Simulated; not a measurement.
Reactions of CH6FNOSi (`NC(F)O[SiH3]`).

Gas-phase electronic energies from the program, PBE0-D4/def2-TZVP geometries. CCSD(T)/CBS is the MP2 limit (def2-TZVPP, def2-QZVPP) plus CCSD(T) − MP2 in def2-TZVPP, frozen cores. This one scheme is used for every species, atoms too. Open shells (•) are unrestricted, without spin–orbit coupling. Spin–orbit coupling would lower the free atoms: a little for C, F, O, Si. Elements past krypton have def2 core potentials. Bonds to I are less sure, by a few kJ/mol each and by 10 to 20 or more in all where they break to atoms, as the def2 sets lack core-valence functions. One conformer a species, not always the lowest.

(1) Order these by ΔE at CCSD(T)/CBS, lowest first. (An estimate is asked.)
A. `NC(F)O[SiH3]` → C• + F• + 6 H• + N• + O• + Si•
B. `NC(F)O[SiH3]` + `O[SiH2]F` → `NC(F)O[SiH2]F` + silanol
C. `NC(F)O[SiH3]` → `CO[SiH](N)F`
D. `NC(F)O[SiH3]` → `N[SiH2]C(O)F`
E. `NC(F)O[SiH3]` + HI → `FC(I)O[SiH3]` + NH₃
F. `NC(F)O[SiH3]` + `C=C(C)CS` → `C=C(C)[SiH3]` + `NC(F)OCS`
G. `NC(F)O[SiH3]` → `NC(F)[SiH2]O`

Largest T1 diagnostic: 0.012, for `N[SiH2]C(O)F`.

Results:

(1) C (-300.6 kJ/mol), G (-16.3 kJ/mol), B (+5.6 kJ/mol), E (+22.3 kJ/mol), D (+34.7 kJ/mol), F (+145.2 kJ/mol), A (+3932.5 kJ/mol).

Wall-clock times of runs on species here (2 to 13 atoms): PBE0-D4/def2-TZVPP single point (13 runs), 0.35 to 3.7 s each; CCSD(T)/def2-TZVPP single point (13 runs), 0.8 s to 6.3 min each. They ran on 2 to 4 threads of various AMD EPYC, Arm Neoverse and Intel Xeon processors (where recorded). Some hosts were shared, so the times are rough. The program was a development build.
